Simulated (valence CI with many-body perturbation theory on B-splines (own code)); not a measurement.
Sg LXXIV: electric-dipole lines

Method: valence CI with perturbative core correlation (CI+MBPT): five valence electrons over a frozen Dirac-Fock core [Ar] 3d10, a basis of 11 s, 11 p, 10 d, 8 f, 5 g, 2 h functions for each j, with the one-electron correlation potential Σ1 (screened to all orders), the two-electron term Σ2, the three-electron term Σ3, Breit, model QED; selected single and double excitations, second order for the rest, scaled by the run's own slope (own B-spline code, finite nucleus).

No measured spectrum was set against this ion. As an estimate, large intervals hold to a few tenths of a per cent, small ones and those within an open d or f shell to about a per cent. Among the levels kept, up to 2200 cm⁻¹ of a level comes from second order outside the variational space, and about a tenth of that is noise between levels of different J, which matters for small intervals.

Lines 101 to 150 of 574 in falling wavelength, among levels below 1892.3 eV, chosen from the strongest by gf and those to the six lowest levels. Wavelengths and rates use the calculated energies. Electric multipoles are in the length gauge with retardation, E1 and E2 with the static RPA response of the core. Weak lines are less certain than strong ones. Lines between different terms over intervals too small for the method are left out, as are lines whose strength nearly cancels. Where a level lies close to another of its J and parity, the split of strength between their lines is uncertain. The highest levels of a list are the least certain.

Levels are named by their leading jj configuration (3d3/2^4 stands for four electrons in 3d with j = 3/2), which in mixed levels can hold well under half, so a name can repeat and another be missing. Letters in brackets count levels of one name in rising energy.

```
λ vac (nm)                                Upper                               Lower   A (s⁻¹)  S (a.u.)
     3.785   (4s^2 4p1/2 4p3/2 4f7/2) J=7/2 [b]  (4s^2 4p1/2 4p3/2 4d5/2) J=7/2 [b]  1.01e+11  2.17e-02
     3.777   (4s 4p1/2^2 4p3/2 4f7/2) J=7/2 [b]  (4s 4p1/2^2 4p3/2 4d5/2) J=5/2 [b]  2.64e+11  5.61e-02
     3.769   (4s^2 4p1/2 4p3/2 4f7/2) J=9/2 [b]  (4s^2 4p1/2 4p3/2 4d5/2) J=7/2 [b]  2.53e+11  6.70e-02
     3.764       (4s 4p1/2^2 4p3/2 4f7/2) J=3/2      (4s 4p1/2^2 4p3/2 4d5/2) J=1/2  3.28e+11  3.46e-02
     3.749   (4s^2 4p1/2 4d3/2 4f7/2) J=7/2 [b]  (4s^2 4p1/2 4d3/2 4d5/2) J=5/2 [b]  1.74e+11  3.63e-02
     3.749   (4s^2 4p1/2 4p3/2 4f7/2) J=7/2 [b]  (4s^2 4p1/2 4p3/2 4d5/2) J=5/2 [b]  1.68e+11  3.49e-02
     3.719   (4s^2 4p1/2 4p3/2 4f7/2) J=5/2 [b]  (4s^2 4p1/2 4p3/2 4d5/2) J=3/2 [b]  3.56e+11  5.42e-02
     3.719       (4s^2 4p1/2 4p3/2 4f7/2) J=3/2      (4s^2 4p1/2 4p3/2 4d5/2) J=1/2  3.51e+11  3.57e-02
     3.713   (4s 4p1/2^2 4p3/2 4f7/2) J=7/2 [a]  (4s 4p1/2^2 4p3/2 4d5/2) J=7/2 [a]  1.32e+11  2.68e-02
     3.709   (4s 4p1/2^2 4p3/2 4f7/2) J=9/2 [a]  (4s 4p1/2^2 4p3/2 4d5/2) J=7/2 [a]  2.65e+11  6.68e-02
     3.707   (4s^2 4p1/2 4d5/2 4f7/2) J=5/2 [a]          (4s^2 4p1/2 4d5/2^2) J=5/2  3.38e+11  5.09e-02
     3.700   (4s^2 4p1/2 4d5/2 4f7/2) J=3/2 [a]          (4s^2 4p1/2 4d5/2^2) J=3/2  3.79e+11  3.79e-02
     3.696   (4s^2 4p1/2 4d3/2 4f7/2) J=5/2 [b]  (4s^2 4p1/2 4p3/2 4f5/2) J=3/2 [b]  1.49e+11  2.22e-02
     3.676   (4s 4p1/2^2 4p3/2 4f7/2) J=5/2 [a]  (4s 4p1/2^2 4p3/2 4d5/2) J=3/2 [a]  4.06e+11  5.97e-02
     3.659   (4s 4p1/2^2 4p3/2 4f7/2) J=5/2 [b]  (4s 4p1/2^2 4p3/2 4d5/2) J=3/2 [b]  3.63e+11  5.26e-02
     3.650   (4s^2 4p1/2 4d5/2 4f7/2) J=3/2 [b]          (4s^2 4p1/2 4d5/2^2) J=1/2  5.54e+11  5.32e-02
     3.646           (4s^2 4p1/2^2 4f7/2) J=7/2          (4s^2 4p1/2^2 4d5/2) J=5/2  6.13e+11  1.17e-01
     3.640   (4s^2 4p1/2 4d3/2 4f7/2) J=5/2 [a]  (4s^2 4p1/2 4d3/2 4d5/2) J=3/2 [a]  2.56e+11  3.66e-02
     3.638       (4s^2 4p1/2 4d5/2 4f7/2) J=1/2          (4s^2 4p1/2 4d5/2^2) J=1/2  7.41e+11  3.52e-02
     3.637   (4s^2 4p1/2 4p3/2 4f7/2) J=7/2 [a]  (4s^2 4p1/2 4p3/2 4d5/2) J=5/2 [a]  3.20e+11  6.08e-02
     3.635   (4s^2 4p1/2 4d3/2 4f7/2) J=7/2 [a]  (4s^2 4p1/2 4d3/2 4d5/2) J=5/2 [a]  4.21e+11  7.98e-02
     3.633   (4s^2 4p1/2 4d3/2 4f7/2) J=5/2 [b]  (4s^2 4p1/2 4d3/2 4d5/2) J=3/2 [b]  3.52e+11  5.00e-02
     3.632           (4s 4p1/2^2 4d5/2^2) J=9/2      (4s^2 4p1/2 4d3/2 4d5/2) J=7/2  1.73e+11  4.10e-02
     3.629       (4s^2 4p1/2 4d3/2 4f7/2) J=3/2      (4s^2 4p1/2 4d3/2 4d5/2) J=1/2  4.75e+11  4.49e-02
     3.629   (4s 4p1/2^2 4p3/2 4f7/2) J=7/2 [a]  (4s 4p1/2^2 4p3/2 4d5/2) J=5/2 [a]  3.88e+11  7.31e-02
     3.627   (4s^2 4p1/2 4d5/2 4f7/2) J=7/2 [b]          (4s^2 4p1/2 4d5/2^2) J=5/2  8.53e+11  1.61e-01
     3.625   (4s^2 4p1/2 4d5/2 4f7/2) J=5/2 [b]          (4s^2 4p1/2 4d5/2^2) J=5/2  1.78e+11  2.51e-02
     3.614   (4s^2 4p1/2 4d3/2 4f7/2) J=9/2 [a]      (4s^2 4p1/2 4d3/2 4d5/2) J=7/2  2.77e+11  6.46e-02
     3.609   (4s^2 4p1/2 4d5/2 4f7/2) J=5/2 [b]          (4s^2 4p1/2 4d5/2^2) J=3/2  9.28e+11  1.29e-01
     3.605   (4s^2 4p1/2 4d3/2 4f7/2) J=7/2 [a]      (4s^2 4p1/2 4d3/2 4d5/2) J=7/2  1.85e+11  3.43e-02
     3.596       (4s^2 4p1/2 4d3/2 4f7/2) J=3/2  (4s^2 4p1/2 4d3/2 4d5/2) J=3/2 [a]  1.93e+11  1.77e-02
     3.595   (4s^2 4p1/2 4p3/2 4f7/2) J=5/2 [a]  (4s^2 4p1/2 4p3/2 4d5/2) J=3/2 [a]  6.14e+11  8.45e-02
     3.594   (4s^2 4p1/2 4d5/2 4f7/2) J=7/2 [b]          (4s^2 4p1/2 4d5/2^2) J=9/2  8.73e+10  1.60e-02
     3.593   (4s^2 4p1/2 4d5/2 4f7/2) J=9/2 [b]          (4s^2 4p1/2 4d5/2^2) J=9/2  8.61e+10  1.97e-02
     3.591   (4s 4p1/2^2 4p3/2 4f7/2) J=7/2 [b]  (4s 4p1/2^2 4p3/2 4d5/2) J=7/2 [b]  7.80e+10  1.43e-02
     3.591   (4s^2 4p1/2 4d3/2 4f7/2) J=5/2 [a]  (4s^2 4p1/2 4d3/2 4d5/2) J=5/2 [a]  2.09e+11  2.86e-02
     3.590  (4s^2 4p1/2 4d5/2 4f7/2) J=11/2 [b]          (4s^2 4p1/2 4d5/2^2) J=9/2  1.41e+12  3.86e-01
     3.590   (4s^2 4p1/2 4d3/2 4f7/2) J=7/2 [b]  (4s^2 4p1/2 4p3/2 4f5/2) J=5/2 [b]  2.97e+11  5.42e-02
     3.589   (4s^2 4p1/2 4p3/2 4f7/2) J=7/2 [b]  (4s^2 4p1/2 4p3/2 4d5/2) J=5/2 [a]  2.03e+11  3.70e-02
     3.585      (4s^2 4p1/2 4d3/2 4f7/2) J=11/2      (4s^2 4p1/2 4d3/2 4d5/2) J=9/2  4.36e+11  1.19e-01
     3.583   (4s 4p1/2^2 4p3/2 4f7/2) J=9/2 [b]  (4s 4p1/2^2 4p3/2 4d5/2) J=7/2 [b]  4.83e+11  1.10e-01
     3.576       (4s 4p1/2^2 4p3/2 4f7/2) J=3/2  (4s 4p1/2^2 4p3/2 4d5/2) J=3/2 [a]  2.64e+11  2.38e-02
     3.568   (4s^2 4p1/2 4d5/2 4f7/2) J=9/2 [b]          (4s^2 4p1/2 4d5/2^2) J=7/2  1.72e+12  3.85e-01
     3.565   (4s 4p1/2^2 4p3/2 4f7/2) J=5/2 [a]  (4s 4p1/2^2 4p3/2 4d5/2) J=5/2 [a]  1.98e+11  2.66e-02
     3.540   (4s^2 4p1/2 4d3/2 4f7/2) J=9/2 [b]  (4s^2 4p1/2 4p3/2 4f5/2) J=7/2 [b]  3.82e+11  8.36e-02
     3.535      (4s^2 4p1/2 4p3/2 4f7/2) J=11/2      (4s^2 4p1/2 4p3/2 4d5/2) J=9/2  6.93e+11  1.81e-01
     3.518   (4s^2 4p1/2 4p3/2 4f7/2) J=9/2 [b]      (4s^2 4p1/2 4p3/2 4d5/2) J=9/2  1.96e+11  4.20e-02
     3.514      (4s 4p1/2^2 4p3/2 4f7/2) J=11/2      (4s 4p1/2^2 4p3/2 4d5/2) J=9/2  6.36e+11  1.63e-01
     3.510   (4s^2 4p1/2 4d5/2 4f7/2) J=3/2 [b]          (4s^2 4p1/2 4d5/2^2) J=5/2  2.30e+11  1.96e-02
     3.506   (4s^2 4p1/2 4p3/2 4f7/2) J=9/2 [a]  (4s^2 4p1/2 4p3/2 4d5/2) J=7/2 [a]  7.95e+11  1.69e-01
```

The calculation behind this took 5.1 min of wall time on one thread of Arm Neoverse V1. The host was shared with other jobs, which can slow a run.
